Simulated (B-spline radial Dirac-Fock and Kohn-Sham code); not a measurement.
**Diagram lines of Fm⁶⁴⁺**

System: fermium as Fm⁶⁴⁺, configuration [Ar] 3d10 4s2 4p6.

These are calculated numbers from a radial B-spline solver; the model is Dirac-Fock (average of configuration) total-energy differences with a finite nucleus, the Breit interaction including its frequency dependence, and self-energy and vacuum-polarisation corrections. A line energy is the difference of two single-hole energies; the list is a selection of electric-dipole transitions between resolved j subshells. Correlation and solid-state effects are left out.

```csv
line,energy (keV),wavelength (Å)
Kβ2',141.336,0.087723
Kβ2'',140.852,0.088025
Kβ1,136.739,0.090672
Kβ3,135.314,0.091627
Kα1,121.079,0.10240
Kα2,115.292,0.10754
Lγ3,26.978,0.45958
Lγ2,26.494,0.46798
Lγ5,25.361,0.48887
Lβ3,22.381,0.55398
Lβ1,22.061,0.56200
Lβ4,20.956,0.59165
Lη,19.610,0.63223
Lβ6,19.574,0.63341
Lα1,16.548,0.74925
Lα2,16.274,0.76186
Lℓ,13.823,0.89694
Mζ1,3.7089,3.3429
Mζ2,3.4989,3.5435
```
